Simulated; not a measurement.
Values are calculated unless marked as measured or tabulated.
Problem. These are the eigenvalues of the occupied orbitals of an atom or ion with whole-number occupations (eV). Code: a radial shooting solver on a logarithmic mesh with Libxc functionals. Model: non-relativistic Kohn-Sham, PBEsol, spin-polarised, spherical densities, point nucleus.

orbital  eigenvalue
1s up     -102616.4
1s down   -102602.7
2s up     -22928.46
2s down   -22917.28
2p up     -22463.50
2p down   -22448.92
3s up     -9574.432
3s down   -9531.940
3p up     -9395.981

Which element is it, and in what charge state? The configuration may be excited. Open shells, if any, are filled with parallel spins first.

Solution. Z = 90, thorium, charge +75: Th75+ in [Ne] 3s2 3p3. The list shows which subshells hold electrons but not how many an open one holds; the 1s level, -3771.1 hartree, gives Z - s = 86.8 by -(Z - s)^2/2, which with screening narrows Z to a few neighbours, and the depths of the outer levels then fix element, charge and occupations together.

The calculation behind this needed 0.06 s of wall time on one thread (processor not recorded).
